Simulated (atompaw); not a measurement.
**Pseudopotential generation for curium (Cm): PAW (atompaw), PBE, scalar-relativistic.**

```
Element                 : curium (Cm)
Generator               : atompaw 4.2.0.5
Type                    : PAW
Functional              : PBE
Relativity              : scalar-relativistic
Frozen core             : [Xe] 4f14 5d10 6s2
Valence charge          : 16
Reference configuration : 5f7 6p6 6d1 7s2 7p0
Partial waves           : 7s (bound): rc 3.00 bohr; 7s channel at 1.15 Ry: rc 3.00 bohr; 6p (bound): rc 2.05 bohr; 7p (bound, empty): rc 3.00 bohr; 6d (bound): rc 3.00 bohr; 6d channel at 1.6 Ry: rc 3.00 bohr; 5f (bound): rc 1.60 bohr; 5f channel at 0.3 Ry: rc 1.60 bohr
Local potential         : bessel scheme, radius 2.35 bohr
Core correction         : smooth core density matched at 2.40 bohr
Augmentation charge     : sinc compensation charge, radius 2.60 bohr; PAW radius 3.00 bohr; waves and projectors: custom polynom2 7 10 vanderbiltortho
```

Poles of the logarithmic derivatives, all-electron (AE) and pseudo (PS). s: poles at 2.0 (AE) and 2.0 (PS) Ry. p: poles at -1.7, 3.8 (AE) and -1.7, 2.7 (PS) Ry. d: poles at 0.7 (AE) and 0.7 (PS) Ry. f: poles at -0.4, 3.7 (AE) and -0.4, 3.9 (PS) Ry. Test radius 3.02 bohr.

- Cutoffs needed: 300 Ry and over 300 Ry (the cutoffs (Ry, on a coarse ladder) from which the occupation-weighted sum of valence levels, in a spherical-Bessel basis at the reference potential, stays within 10 and 1 mRy of its value at 400 Ry)
- Ghost test: no extra level below or beside the all-electron valence levels (s, p, d, f tested) (spherical-Bessel basis up to 400 Ry, 20 bohr box)
- Lowest eigenvalue of the overlap operator: 0.37 (s channel)
- Overlap eigenvalues printed by atompaw (projector basis): 0.063, 0.382, 3.06, 3.26, 69.4, 242, 688, 1.36e+03
- Share of each valence orbital outside the PAW sphere: 7s 71 %, 6p 3 %, 7p 95 %, 6d 46 %, 5f 2 %

Cost: the atompaw run behind this took 14 s of wall time on one thread (processor not recorded).
